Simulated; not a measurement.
The gradient vanishes at this geometry of SnF(OH) (point group Cs).

```xyz
4

Sn    -1.1474     0.0000     0.5361
F      0.4601     0.0000     1.6906
O     -0.1386     0.0000    -1.1859
H      0.8258     0.0000    -1.0409
```
Charge 0, spin multiplicity 1.

Task: Minimum or saddle, according to PBE/def2-TZVP with def2 ECPs, restricted as run?

Result: Minimum. Harmonic wavenumbers (cm⁻¹): 170, 446, 538, 577, 726, 3687.
